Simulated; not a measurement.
Program: an electronic-structure code. Geometries: PBE0-D4/def2-TZVP. ΔE: electronic, gas phase. CCSD(T)/CBS is the MP2 limit (def2-TZVPP, def2-QZVPP) plus CCSD(T) − MP2 in def2-TZVPP, frozen cores. This one scheme is used for every species. Functionals use def2-TZVPP. For Ge outer-core shells are correlated without core-valence functions, which leaves a few kJ/mol of doubt a bond. Scalar relativity is left out up to krypton. Each species was taken in one conformer, which may not be the lowest.

Reaction (formal exchange of groups at a Ge–Si bond): `[SiH3][GeH2][SiH2][GeH2][SiH3]` + acetylene → `C#[C][GeH2][SiH3]` + `[SiH3][GeH2][SiH3]`

```json
{"level": "PBE0-D4", "ΔE (eV)": "0.23"}
{"level": "B2PLYP", "ΔE (eV)": "0.04"}
```

What does CCSD(T)/CBS give? (Estimate.)

The program gave: +0.17 eV. The listed levels differ from it by 0.06, -0.13 eV.

Largest T1 diagnostic among the species: 0.013.

In def2-TZVPP, CCSD(T) changes the Hartree–Fock value by +0.23 eV (the triples alone add +0.03 eV) and MP2 changes it by +0.21 eV. The D4 term adds +0.15 eV with B3LYP and +0.09 eV with PBE0; it sums over pairs of atoms, weighted by their polarisabilities, and B3LYP, whose exchange is more repulsive, gets the larger term.

B3LYP here is the variant with VWN-RPA as its local correlation; programs differ in this.

CCSD(T)/CBS has its own doubt, a few kJ/mol and more with outer-core shells, so smaller differences from it don't rank the levels.

Wall times of runs on species here (4 to 17 atoms): PBE0-D4/def2-TZVPP single point (4 runs), 0.4 to 3.3 s each on 2 to 4 threads, plus one NVIDIA H100 GPU for one of the runs; PBE0-D4/def2-TZVP vibrational analysis (2 runs), 6 s to 2.2 min each on 2 to 4 threads. The processor was Arm Neoverse V1 (where recorded). Some hosts and some GPUs were shared with other jobs. The program was a development build.
